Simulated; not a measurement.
Series N+XY, Y = methyl, computed as singlets and as triplets. All species are isolated molecules in the gas phase. One relaxed conformer stands for each flexible species; it need not be the lowest. Strings in code marks are SMILES.

Quantity: adiabatic spin-state energy, in eV. The DFT solution of `C#C[N+]C` and `C[N+]C#N` is unstable or spin-contaminated; the geometry comes from it. For a triplet the (2e,2o) space is a single restricted open-shell determinant. The restricted reference of `C[N+]C`, `C[N+]C#N`, `C#C[N+]C`, `C[N+]S`, `C=C[N+]C` and `C[N+]C=O` is unstable towards unrestricted orbitals.

A: `C[N+]C=O`: multiplicity 3 minus multiplicity 1
B: `C[N+]S`: multiplicity 3 minus multiplicity 1
C: `C#C[N+]C`: multiplicity 3 minus multiplicity 1
D: `C[N+]C`: multiplicity 3 minus multiplicity 1
E: `C=C[N+]C`: multiplicity 3 minus multiplicity 1
F: `C[N+]C#N`: multiplicity 3 minus multiplicity 1

Task: Order them by adiabatic spin-state energy (lowest first) at the level frozen-core SC-NEVPT2@CASSCF(2e,2o)/cc-pVTZ // B3LYP-D3(BJ)/def2-TZVP.

Result: C (-0.97 eV), F (-0.81 eV), D (-0.43 eV), A (0.142 eV), E (0.46 eV), B (1.33 eV)
